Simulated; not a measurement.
Molecule: 2,6-lutidine, C7H9N, net charge 0, singlet state. 
Coordinates optimised at B3LYP-D3(BJ)/def2-TZVP:
```
N
C 1 1.3358
C 1 1.3358 2 119.52
C 2 1.3944 1 121.92 3 0.00
H 4 1.0818 2 120.24 1 180.00
C 4 1.3863 5 120.97 2 -180.00
H 6 1.0829 4 120.47 5 0.00
C 6 1.3863 7 120.47 4 -180.00
H 8 1.0818 6 120.97 7 0.00
C 2 1.5018 1 116.43 3 180.00
H 10 1.0896 2 111.73 1 180.00
H 10 1.0915 11 108.81 2 121.84
H 10 1.0915 11 108.81 12 116.32
C 3 1.5018 1 116.43 2 180.00
H 14 1.0896 3 111.73 1 -180.00
H 14 1.0915 15 108.81 3 -121.84
H 14 1.0915 15 108.81 16 -116.32
```

Dipole moments at this geometry, in debye (magnitudes).

```
level                 program  dipole (D)
--------------------  -------  ----------
SVWN5/def2-TZVPD      unnamed        1.41
BLYP/def2-TZVPD       unnamed        1.45
r2SCAN/def2-TZVPD     unnamed        1.40
B97M-V/def2-TZVPD     unnamed        1.39
B3LYP/def2-TZVPD      unnamed        1.48
PBE0/def2-TZVPD       unnamed        1.44
r2SCANh/def2-TZVPD    unnamed        1.42
r2SCAN0/def2-TZVPD    unnamed        1.44
CAM-B3LYP/def2-TZVPD  unnamed        1.51
LC-wPBE/def2-TZVPD    unnamed         [?]
wB97M-V/def2-TZVPD    unnamed        1.48
wB97X-V/def2-TZVPD    unnamed        1.50
CCSD(T)/aug-cc-pVDZ   unnamed         [?]
```

### Question
What belongs in the gaps?

### Answer

- LC-wPBE/def2-TZVPD, dipole (D): 1.51
- CCSD(T)/aug-cc-pVDZ, dipole (D): 1.54
